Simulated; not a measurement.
SeSn (SMILES [Se]=[Sn]), singlet, geometry from GFN2-xTB (such geometries of metal compounds can be far from the true shape) (core potentials on Sn).

Input for the program:
Input:
```yaml
crystal:
  periodic: [false, false, false]
  atoms:
    - {symbol: Sn, position_ang: [-0.00000000, -0.00000000, -0.94616634]}
    - {symbol: Se, position_ang: [0.00000000, 0.00000000, 1.39142108]}
basis:
  gaussian:
    orbitals: def2-TZVP
hamiltonian:
  xc: pbe0
```

Problem. What is the computed total energy (PBE0/def2-TZVP)?

Solution. -2615.632606 Ha

Problem. Give the number of basis functions at the level PBE0/def2-TZVP.

Solution. 98
